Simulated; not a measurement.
`O[SiH](Cl)/C=C\[Si](O)(O)Cl` at its PBE0-D4/def2-TZVP geometry, where that method's forces vanish. Total charge 0; spin multiplicity 1.

```xyz
15

O    -1.4912    1.4713    0.5628
Si   -0.5446    1.0596    1.8114
Cl    0.6170    2.6356    2.4580
C     0.6638   -0.3119    1.4492
C     0.9494   -0.9348    0.3005
Si    0.2573   -0.6801   -1.3948
O    -1.1619   -1.4191   -1.6957
O     0.0234    0.9185   -1.6812
Cl    1.6544   -1.4170   -2.7133
H    -1.0641    1.5447   -0.3041
H    -1.4261    0.6881    2.9359
H     1.2194   -0.6372    2.3323
H     1.7094   -1.7177    0.3321
H    -1.1768   -2.3691   -1.8199
H    -0.2293    1.1691   -2.5733
```

(1) What forces (eV/Å) does ωB97M-V/def2-TZVPP give on these atoms? (Estimate.)

Answers

(1) The calculation gave: 
```
O1   0.011  0.010 -0.164
Si2 -0.091 -0.095  0.244
Cl3  0.020  0.033  0.006
C4   0.049 -0.052  0.001
C5   0.029 -0.024  0.039
Si6  0.062 -0.025  0.087
O7  -0.067 -0.090 -0.021
O8   0.004  0.086 -0.073
Cl9  0.027 -0.015 -0.030
H10 -0.072  0.025  0.082
H11  0.113  0.043 -0.142
H12 -0.029  0.015 -0.068
H13 -0.047  0.056  0.014
H14 -0.019  0.026  0.000
H15  0.010  0.008  0.025
```

Wall-clock times of runs on this molecule (15 atoms): PBE0-D4/def2-TZVPP single point, 19 s; wB97M-V/def2-TZVPP single point, 22 s; PBE0-D4/def2-TZVP relaxation, 84 s. They ran on one NVIDIA H100 GPU, with 3 threads (processor not recorded). Some GPUs were shared with other jobs. The program was a development build.
